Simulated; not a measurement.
Values are calculated unless marked as measured or tabulated.
Cf+, 97 electrons, occupied as [Rn] 5f9.5 7s1 7p0.5 (fractional occupations, a model configuration). Code: a radial shooting solver on a logarithmic mesh with Libxc functionals. Model: scalar-relativistic Kohn-Sham, BLYP, spin-polarised, spherical densities, point nucleus; open shells are filled with parallel spins first (spin-orbit coupling, left out, can overturn this in heavy ions).

Local quantities along the radius. ELF = 1/(1 + alpha^2) is the electron localisation function; alpha = (tau - tau_W)/tau_unif compares the Pauli kinetic energy density with that of the uniform gas (summed over spins). tau is taken from the large components.

r (bohr)	ELF	alpha
0.00136	0.999	0.02384
0.001888	0.999	0.03090
0.002621	0.998	0.04301
0.003638	0.996	0.06574
0.00501	0.988	0.1116
0.006955	0.953	0.2213
0.009655	0.801	0.4990
0.0134	0.463	1.077
0.01846	0.339	1.396
0.02562	0.555	0.8947
0.03557	0.745	0.5851
0.04938	0.606	0.8068
0.068	0.350	1.364
0.09439	0.596	0.8236
0.131	0.654	0.7266
0.1819	0.316	1.471
0.2505	0.640	0.7496
0.3477	0.618	0.7857
0.4827	0.307	1.504
0.6701	0.636	0.7560
0.9303	0.479	1.044
1.281	0.483	1.035
1.778	0.496	1.008
2.469	0.201	1.991
3.427	0.243	1.764
4.72	0.457	1.091
6.552	0.153	2.357
9.095	0.011	9.420
12.63	0.000	81.39

On this mesh the ELF has minima near r = 0.018, 0.068, 0.18, 0.48, 1.1, 2.9 bohr, which separate the shells, and maxima near 0.036 (0.74), 0.11 (0.70), 0.30 (0.71), 0.67 (0.64), 1.5 (0.53), 4.7 (0.46).

Self-consistent cycle (total energy in hartree, residual of the potential): 1: -32937.67841, 2e+01; 2: -32947.29684, 9e+00; 3: -32947.44471, 2e+00; 4: -32946.83772, 2e-01; 5: -32946.84622, 4e-01; 6: -32946.87338, 4e-02; 7: -32946.87527, 8e-03; 8: -32946.87528, 3e-04; 9: -32946.87530, 2e-04; 10: -32946.87530, 7e-05; 11: -32946.87530, 2e-05; 12: -32946.87530, 1e-05; 13: -32946.87530, 4e-08; 14: -32946.87530, 2e-08.

Time and hardware: the run behind this took 0.39 s (wall time) on one thread (processor not recorded).
